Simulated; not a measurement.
Values are calculated unless marked as measured or tabulated.
All-electron atom: Ra83+ in [He] 2s2 2p1 (the NIST ground configuration). Code: a radial shooting solver on a logarithmic mesh with Libxc functionals. Model: scalar-relativistic Kohn-Sham, BLYP, spin-polarised, spherical densities, finite nucleus; open shells are filled with parallel spins first (spin-orbit coupling, left out, can overturn this in heavy ions); Fermi nuclear charge, rms radius 5.7211 fm.

Normalised radial functions P(r) = r R(r), r in bohr:

```
   r/bohr * 2s up (the largest magnitude, 4.29, reaches the edge; | marks zero)
0.0006843                             |    *
0.0008291                             |     *
0.0009966                             |      *
 0.001198                             |       *
 0.001452                             |        *
 0.001745                             |         *
 0.002097                             |          *
 0.002541                             |           *
 0.003055                             |            *
 0.003672                             |             *
 0.004449                             |             *
 0.005348                             |              *
 0.006428                             |              *
 0.007788                             |             *
 0.009362                             |            *
  0.01125                             |          *
  0.01363                             |      *
  0.01639                             |  *
   0.0197                          *  |
  0.02387                    *        |
  0.02869             *               |
  0.03449        *                    |
  0.04179   *                         |
  0.05023  *                          |
  0.06038   *                         |
  0.07316       *                     |
  0.08794             *               |
   0.1057                   *         |
   0.1281                        *    |
    0.154                           * |
   0.1851                            *|
```

2s up: eigenvalue -28597 eV, 1 radial node at r = 0.0179 bohr, <r> = 0.0592 bohr, 90 % of the charge inside 0.0919 bohr.

Cost: the calculation behind this took 0.08 s (wall time) on one thread (processor not recorded).
